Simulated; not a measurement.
All values below come from r2SCAN/aug-cc-pVTZ // PBE0-D3(BJ)/def2-TZVPD run with an electronic-structure code.

Input:
```yaml
crystal:
  periodic: [false, false, false]
  atoms:
    - { symbol: C, position_ang: [1.725452, 0.233793, 0.036928] }
    - { symbol: Al, position_ang: [0.625087, -0.992697, 1.255252] }
    - { symbol: Si, position_ang: [-1.600578, -0.337064, 0.058466] }
    - { symbol: H, position_ang: [2.787595, 0.251459, 0.307263] }
    - { symbol: H, position_ang: [1.650556, -0.100068, -1.008812] }
    - { symbol: H, position_ang: [1.354891, 1.269085, 0.058558] }
    - { symbol: H, position_ang: [-2.045825, 1.072456, 0.409289] }
    - { symbol: H, position_ang: [-2.868077, -1.115142, 0.343407] }
    - { symbol: H, position_ang: [-1.6291, -0.281825, -1.460351] }
basis:
  gaussian: { orbitals: aug-cc-pVTZ }
hamiltonian:
  xc: r2scan
total_charge: -1
```

Output:

```
WARN dft: RAYON_NUM_THREADS=2 ignored (pool sized by the plan → 2); use --threads N
Functional definition: r2SCAN
1267 factors; their error is unknown
mean field evaluation 1: about -15602.6245 eV, gradient 4.6e1 eV
mean field evaluation 2: about -15592.8672 eV, gradient 6.9e1 eV
mean field evaluation 4: about -15608.0095 eV, gradient 3.7e0 eV
mean field evaluation 8: about -15608.0777 eV, gradient 7.0e-2 eV
mean field evaluation 16: about -15608.0532 eV, gradient 1.6e-4 eV
mean field -15608.05317732 eV, -573.5853747482 hartree, gradient 6.0e-5 eV, S^2 0.000000; 0 other end points of the search recorded, 0 dependent functions left out
reference -15608.05320345 eV, -573.5853757083 hartree; 20, 20 occupied and 264, 264 virtual orbitals, 1267 factors
Total energy: -15608.05320345 eV, -573.5853757083 hartree
```
